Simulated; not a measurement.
Task: The mean radii <r> (bohr) of the occupied orbitals of an atom or ion are listed with their occupations. All-electron calculation, non-relativistic Kohn-Sham, TPSS, spin-polarised, spherical densities, point nucleus; meta-GGA in the generalised Kohn-Sham scheme. Program: a radial shooting solver on a logarithmic mesh with Libxc functionals.

| orbital | occ. | <r> |
|---|---|---|
| 1s | 2 | 0.01591 |
| 2s | 2 | 0.06641 |
| 2p | 6 | 0.05599 |
| 3s | 2 | 0.1619 |
| 3p | 6 | 0.1532 |
| 3d | 10 | 0.1324 |
| 4s | 2 | 0.3119 |
| 4p | 6 | 0.3066 |

Name the element and its charge. Open shells, if any, are filled with parallel spins first.

Result: Z = 95, americium, charge +59: Am59+ in [Kr]. The 1s radius gives Z: for a bare nucleus <r> = 1.5/Z, 0.01579 bohr for Z = 95, and screening makes it slightly larger (0.01591 here). The occupations add up to 36, and the charge is Z minus that.

Timing: the calculation behind this needed 0.15 s of wall time on one thread (processor not recorded).
